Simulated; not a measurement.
No3+, configuration [Rn] 5f11 7s2 (not the ground configuration). Method: scalar-relativistic Kohn-Sham, PBEsol, spin-polarised, spherical densities, point nucleus; open shells are filled with parallel spins first (spin-orbit coupling, left out, can overturn this in heavy ions); computed with a radial shooting solver on a logarithmic mesh with Libxc functionals. Some entries of the table are withheld. Estimate them.

orbital,occ.,eigenvalue (eV),r(max) (bohr),<r> (bohr)
1s down,1,-150476.8,0.006598,0.01157
1s up,1,-150476.8,0.006598,0.01157
2s up,1,-29355.72,0.04073,0.04857
2s down,1,-29355.69,0.04073,0.04857
2p up,3,-23299.91,0.03613,0.04692
2p down,3,-23299.88,0.03613,0.04692
3s up,1,-7680.315,0.1164,0.1259
3s down,1,-7679.800,0.1164,0.1258
3p up,3,-6040.442,0.1221,0.1329
3p down,3,-6039.889,0.1221,0.1329
3d up,5,-4857.488,0.1004,0.1216
3d down,5,-4857.041,0.1004,0.1216
4s up,1,-2102.642,0.2580,0.2698
4s down,1,-2102.294,0.2580,0.2698
4p up,3,-1570.362,0.2816,0.2960
4p down,3,-1570.063,0.2816,0.2960
4d up,5,-1119.665,0.2840,0.3057
4d down,5,-1119.328,0.2840,0.3057
4f up,7,-669.8070,0.2420,0.2945
4f down,7,-669.2976,0.2420,0.2945
5s up,1,-524.6375,0.5226,0.5442
5s down,1,-523.1393,0.5223,0.5437
5p up,3,-352.7398,0.5881,0.6199
5p down,3,-350.8831,0.5877,0.6193
5d up,5,-196.2563,0.6533,0.7111
5d down,5,-194.1923,0.6526,0.7107
6s up,1,-108.1695,(1),1.162
6s down,1,-106.5405,(2),1.166
6p up,3,-65.4502,1.297,1.437
6p down,3,-64.3438,1.302,1.447
5f up,7,-52.3854,(3),0.9498
5f down,4,-50.4218,(4),0.9562
7s up,1,-29.5366,2.452,2.658
7s down,1,-29.3225,2.468,2.674

Answer. 
(1) 6s up r(max) (bohr): 1.076
(2) 6s down r(max) (bohr): 1.078
(3) 5f up r(max) (bohr): 0.7706
(4) 5f down r(max) (bohr): 0.7704

Cost: the calculation behind this took 0.42 s on one thread (processor not recorded).
